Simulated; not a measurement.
Relaxations of different proposals for one formula. HfF2Cl2. Multiplicity 1 throughout.

Level of theory: PBE0/def2-TZVP with def2 ECPs, restricted as run.

```csv
,start,first stationary point,final structure,point group,ΔE (kcal/mol)
A,"square planar, trans Cl/F, Cl/F","first-order saddle (C2v; square planar, trans Cl/F, Cl/F; against the end: Cl–Hf 2.38 against 2.33 Å; sorted bond angles differing by up to 68°)","same bonds, tetrahedral",C2v,0.0
B,tetrahedral,minimum,"same bonds, tetrahedral",C2v,0.0
C,"trigonal monopyramidal, Cl at the apex",minimum,"same bonds, tetrahedral",C2v,0.0
D,square pyramidal with the centre at the apex,"first-order saddle (C2v; square planar, trans Cl/F, Cl/F; against the end: Cl–Hf 2.38 against 2.33 Å; sorted bond angles differing by up to 68°)","same bonds, tetrahedral",C2v,0.0
E,square pyramidal with the centre at the apex,"first-order saddle (C2v; square planar, trans Cl/F, Cl/F; against the end: Cl–Hf 2.38 against 2.33 Å; sorted bond angles differing by up to 68°)","same bonds, tetrahedral",C2v,0.0
```

A symmetric start tends to keep its symmetry and may stop on a saddle point; such points were followed down their imaginary modes. ΔE is the electronic energy of the final structure above the lowest one found. Bonds are judged by distance (1.2 times the sum of covalent radii, 1.32 for bridging hydrogen, 1.5 where pieces are held stiffly; atoms across a flat four-ring of two O, N, S or halogen bridges, and doubly bridged s-block atoms, are not joined). An optimiser finds the nearest stationary point, so a lower structure may exist.
Spin–orbit coupling is left out, which matters for heavy atoms.
